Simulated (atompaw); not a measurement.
**nobelium (No): PAW (atompaw) pseudisation with PBE, scalar-relativistic reference atom.**

Input for atompaw 4.2.0.5:

```
No 102
GGA-PBE scalarrelativistic loggrid 2001 logderivrange -4 5 226
7 7 6 5 0 0
7 1 0
6 2 1
5 3 13
0 0 0
c
c
c
c
c
c
v
c
c
c
c
v
v
c
c
c
v
c
v
3
3.00 2.60 2.10 2.05
y
0.35
n
n
y
3.5
n
y
-0.3
n
custom polynom2 7 10 vanderbiltortho sinc
4 0 troulliermartins
2.80
3.00
2.20
3.00
3.00
3.00
1.40
1.40
PWSCFOUT
UPFDX 0.0125d0 UPFXMIN -7.d0 UPFZMESH 102.d0
END
```

Command:

```bash
atompaw < No.input > No.log
```

The program printed (summary file):

```
Completed calculations for No (AE)

 Exchange-correlation type: GGA, Perdew-Burke-Ernzerhof

 Radial integration grid is logarithmic
 r0 =   6.8484924E-05 h =   6.9854622E-03   n =      2001 rmax =   8.0000000E+01

 Scalar relativistic calculation

 AEatom converged in  33 iterations
   nz     = 102.00
   delta  =       3.282065886293E-15

 All Electron Orbital energies:
  n  l      occupancy      energy
  1  0      2.0000000E+00 -1.1060177E+04
  2  0      2.0000000E+00 -2.1550661E+03
  3  0      2.0000000E+00 -5.6141561E+02
  4  0      2.0000000E+00 -1.5138064E+02
  5  0      2.0000000E+00 -3.5306543E+01
  6  0      2.0000000E+00 -5.0503704E+00
  7  0      2.0000000E+00 -3.7350971E-01
  2  1      6.0000000E+00 -1.7095435E+03
  3  1      6.0000000E+00 -4.4076354E+02
  4  1      6.0000000E+00 -1.1222586E+02
  5  1      6.0000000E+00 -2.2693539E+01
  6  1      6.0000000E+00 -2.1499746E+00
  7  1      0.0000000E+00 -8.1355569E-02
  3  2      1.0000000E+01 -3.5377770E+02
  4  2      1.0000000E+01 -7.9070537E+01
  5  2      1.0000000E+01 -1.1224820E+01
  6  2      1.0000000E+00 -1.0282429E-01
  4  3      1.4000000E+01 -4.5976410E+01
  5  3      1.3000000E+01 -8.1268197E-01

 Total energy
   Total                    :   -73184.45671946046059

 ---
 Completed calculations for No (SC)

 Exchange-correlation type: GGA, Perdew-Burke-Ernzerhof

 Radial integration grid is logarithmic
 r0 =   6.8484924E-05 h =   6.9854622E-03   n =      2001 rmax =   8.0000000E+01

 Scalar relativistic calculation

 SCatom converged in   4 iterations
   nz     = 102.00
   delta  =       8.753396739815E-17

 Valence Electron Orbital energies:
  n  l      occupancy      energy
   7  0      2.0000000E+00 -3.7350971E-01
   6  1      6.0000000E+00 -2.1499746E+00
   7  1      0.0000000E+00 -8.1355569E-02
   6  2      1.0000000E+00 -1.0282429E-01
   5  3      1.3000000E+01 -8.1268197E-01

 Total energy
   Total                    :   -73184.45671946527727
   Valence                  :    -1428.47824930941579

 PAW parameters:
       lmax =            3
         rc =    3.0006754969627507
        irc =         1531
   rc_shape =    2.6094116192206402
    rc_vloc =    2.1013270808874398
    rc_core =    2.0577476515182336
   Vloc: Norm-conserving Troullier-Martins with l= 4;e=   0.0000E+00
   Projector type: improved polynomial pseudization + Vanderbilt ortho.
   Sinc^2 compensation charge shape zeroed at   2.6094E+00

 Number of basis functions     8
 No.   n  nodes  l      Energy         Cp coeff         Occ
  1    7    6    0   -0.3735097E+00  0.1757163E+03  0.2000000E+01
  2  999    7    0    0.3500000E+00  0.1573358E+02  0.0000000E+00
  3    6    4    1   -0.2149975E+01  0.6484741E+00  0.6000000E+01
  4    7    5    1   -0.8135557E-01  0.1931507E+02  0.0000000E+00
  5    6    3    2   -0.1028243E+00  0.1847578E+02  0.1000000E+01
  6  999    4    2    0.3500000E+01 -0.6917260E+00  0.0000000E+00
  7    5    1    3   -0.8126820E+00 -0.1970352E+03  0.1300000E+02
  8  999    2    3   -0.3000000E+00 -0.6474219E+03  0.0000000E+00

 Eigenvalues of overlap operator (in the basis of projectors):
    1        1.16450757E-01
    2        6.05291735E-01
    3        9.37532916E-01
    4        3.94067281E+00
    5        3.28357340E+02
    6        3.22790542E+03
    7        1.30152695E+05
    8        3.19638160E+06

 Orbital leakage outside PAW augmentation regions
   orb  is_core?  %out_of_sphere
   1 0    T           0.00
   2 0    T           0.00
   3 0    T           0.00
   4 0    T           0.00
   5 0    T           0.00
   6 0    T           0.06
   7 0    F          62.31
   2 1    T           0.00
   3 1    T           0.00
   4 1    T           0.00
   5 1    T           0.00
   6 1    F           1.39
   7 1    F          93.63
   3 2    T          -0.00
   4 2    T           0.00
   5 2    T           0.00
   6 2    F          47.57
   4 3    T          -0.00
   5 3    F           0.44

 Summary of PAW energies
   Total valence energy     :  -1428.47825404241962
   Smooth energy            :     20.85412348831753
   One center               :  -1449.33237753073718
   Smooth kinetic           :     55.08340680284014
   Vloc energy              :    -28.55908587625944
   Smooth exch-corr         :    -12.85547227078090
   One-center xc            :  -1130.89353309769763
```

Note: ghost state, extra bound levels that the all-electron valence spectrum of the same l lacks: s at -193.1 eV. A true bound ghost makes a file unfit for plane-wave use.

The run took about 11 s on one core of a shared server CPU.
